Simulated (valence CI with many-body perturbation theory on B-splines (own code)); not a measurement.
Results of a calculation; reference values are marked as such.
# Run record, At⁴⁶⁺

The program does CI of the valence electrons with many-body perturbation theory for a frozen closed Dirac-Fock core.

Command, and the settings that its task file holds:

```sh
python run_cv.py task.json out
```

```
atom At  Z=85  mass_number=210  rms_radius_fm=5.5391
core [Kr]
valence 4d4
avg = 1
basis = S
breit = 1
cap = 10000
capref = 1200
cscale = 1
de = 0.0
dress = 0
eps = 2e-08
extrap = 1
h = 0.27
hh = 1
l2 = 3
lcore = 6
maxit = 60
n2 = 5
natural = 1
nlev = 20
nno = [3, 3, 3, 3, 1]
nroot = 26
nsp = [3, 3, 2, 2, 0]
pt2 = 1
qed = 1
rpa = 1
s1 = 1
s2 = 1
s3 = 1
screen = 1
tol = 2e-05
whole = 1
```

Question: What became of the run, and why?

Answer: It gave no result: the electrons of core and valence do not add up to the charge. The program said: "core and valence hold 40 electrons, the ion has 39".
